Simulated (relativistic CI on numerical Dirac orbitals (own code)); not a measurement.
## Radial parameters of Fl106+

These numbers are calculated, not measured: Dirac-Coulomb-Breit CI, separate exchange-only KLI orbitals for each configuration, model QED, unscaled Slater integrals (own radial code, finite nucleus).

Slater integrals F^k, G^k are unscaled and averaged over j, outside the closed core 1s2; ζ comes from projecting the Hamiltonian with its Breit term on Σ l·s of the shell.

- 2s²2p⁴: F^2(2p,2p) = 2.3039e+06, ζ(2p) = 6.6401e+07 cm⁻¹; <r>(2p) = 0.03804, <r^2>(2p) = 0.001838 (bohr units).
- 2s2p⁵: G^1(2s,2p) = 2.7082e+06, ζ(2p) = 6.6427e+07 cm⁻¹; <r>(2s) = 0.03818, <r^2>(2s) = 0.001801, <r>(2p) = 0.03805, <r^2>(2p) = 0.001839 (bohr units).
- 2s²2p³3s: F^2(2p,2p) = 2.3122e+06, ζ(2p) = 6.6888e+07, G^1(2p,3s) = 298090 cm⁻¹; <r>(2p) = 0.0379, <r^2>(2p) = 0.001825, <r>(3s) = 0.09538, <r^2>(3s) = 0.01057 (bohr units).

Averages of the first 10 configurations, taken without configuration mixing, which lowers the lowest level and can move excited configurations by several eV; other configurations of the list can lie among them:

```
Configuration  Parity  States  Average energy above the lowest level (eV)
       2s²2p⁴    even      15                                      8230.5
        2s2p⁵     odd      12                                     17220.5
          2p⁶    even       1                                     26330.4
     2s²2p³3s     odd      40                                     31632.3
     2s²2p³3p    even     120                                     34244.8
     2s²2p³3d     odd     200                                     36047.7
        2p⁵3s     odd      12                                     49670.1
      2s2p⁴3s    even      60                                     40591.0
        2p⁵3p    even      36                                     52251.4
     2s²2p³4s     odd      40                                     42094.9
```

The calculation behind this needed 1.1 s on one thread (processor not recorded).
